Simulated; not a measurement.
Consider the redistribution: `[OH][GaH][F]` + `CC(C)[O][Al]([CH3])[F]` → `CC(C)[O][GaH][F]` + `[CH3][Al]([OH])[F]`.

Program: an electronic-structure code. Geometries: PBE0-D4/def2-TZVP. ΔE: electronic, gas phase. CCSD(T)/CBS is the MP2 limit (def2-TZVPP, def2-QZVPP) plus CCSD(T) − MP2 in def2-TZVPP, frozen cores. DFT in def2-TZVPP. B3LYP here is the variant with VWN-RPA as its local correlation; programs differ in this. For Ga outer-core shells are correlated without core-valence functions, which leaves a few kJ/mol of doubt a bond. Scalar relativity is left out up to krypton. One conformer a species, not always the lowest.

`[OH][GaH][F]`:

Cartesian coordinates in Å:
```
O 0.619 -1.121 0.256
Ga -0.285 0.383 0.011
F -1.435 0.644 1.298
H 1.266 -1.312 -0.426
H -0.165 1.407 -1.140
```

`CC(C)[O][Al]([CH3])[F]`:

Z-matrix (Å, degrees):
```
C
C 1 1.515
H 1 1.091 2 110.5
H 1 1.093 2 110.1 3 119.5
H 1 1.093 2 110.9 3 -120.4
C 2 1.517 1 112.1 3 -179.4
O 2 1.409 1 108.5 3 -56.6
H 2 1.099 1 108.4 3 61.0
H 6 1.093 2 110.9 1 -59.4
H 6 1.094 2 110.1 1 60.2
H 6 1.093 2 110.8 1 -179.6
Al 7 1.677 2 138.6 1 -172.5
C 12 1.930 7 121.3 2 177.0
F 12 1.655 7 118.9 2 -3.3
H 13 1.094 12 110.8 7 -115.6
H 13 1.092 12 111.5 7 4.8
H 13 1.093 12 111.1 7 125.9
```

`CC(C)[O][GaH][F]`:

```xyz
14

C    -0.405    1.363    0.525
C     0.391    0.551   -0.479
C     1.478   -0.273    0.184
O    -0.462   -0.266   -1.266
Ga   -1.486   -1.574   -0.668
F    -1.428   -1.878    1.066
H    -1.187    1.933    0.019
H    -0.867    0.705    1.267
H     0.241    2.067    1.055
H     0.860    1.240   -1.193
H     2.022   -0.856   -0.562
H     1.044   -0.955    0.921
H     2.194    0.372    0.701
H    -2.394   -2.430   -1.570
```

`[CH3][Al]([OH])[F]`:

Z-matrix (Å, degrees):
```
C
Al 1 1.930
H 1 1.094 2 110.7
H 1 1.093 2 110.7 3 -118.2
H 1 1.091 2 111.9 3 120.8
O 2 1.689 1 120.6 3 61.4
F 2 1.654 1 121.2 3 -118.5
H 6 0.956 2 123.8 1 -179.9
```

```csv
species,B3LYP-D4 energy (Eh)
`[OH][GaH][F]`,-2101.32871
`CC(C)[O][Al]([CH3])[F]`,-576.29175
`CC(C)[O][GaH][F]`,-2219.32250
`[CH3][Al]([OH])[F]`,-458.30139
```

Problem. Work out ΔE.

Solution. ΔE = (-2219.32250) + (-458.30139) − (-2101.32871) − (-576.29175) = -0.00343 Eh = -2.2 kcal/mol. CCSD(T)/CBS gives -2.3 kcal/mol.

Largest T1 diagnostic among the species: 0.015.

In def2-TZVPP, CCSD(T) changes the Hartree–Fock value by −2.0 kcal/mol (the triples alone add −0.4 kcal/mol) and MP2 changes it by −2.1 kcal/mol. The D4 term adds −0.9 kcal/mol with B3LYP and −0.4 kcal/mol with PBE0; it sums over pairs of atoms, weighted by their polarisabilities, and B3LYP, whose exchange is more repulsive, gets the larger term.

Wall times of runs on species here (5 to 17 atoms): PBE0-D4/def2-TZVPP single point (4 runs), 1.8 to 31 s each on 2 to 3 threads, plus one NVIDIA H100 GPU for 2 of the runs; B3LYP-D4/def2-TZVPP single point (4 runs), 2.3 to 16 s each on 2 to 3 threads, plus one NVIDIA H100 GPU for 2 of the runs; MP2/def2-QZVPP single point (4 runs), 9 to 24 s each on 2 to 3 threads, plus one NVIDIA H100 GPU for 2 of the runs; PBE0-D4/def2-TZVP relaxation (4 runs), 15 s to 2.1 min each on 2 to 3 threads, plus one NVIDIA H100 GPU for 2 of the runs; CCSD(T)/def2-TZVPP single point (4 runs), 8.5 to 35 s each on 2 to 3 threads, plus one NVIDIA H100 GPU for 2 of the runs; PBE0-D4/def2-TZVP vibrational analysis (2 runs), 46 to 60 s each on 2 threads. The processor was AMD EPYC 7R13 (where recorded). Some hosts and some GPUs were shared with other jobs. The program was a development build.
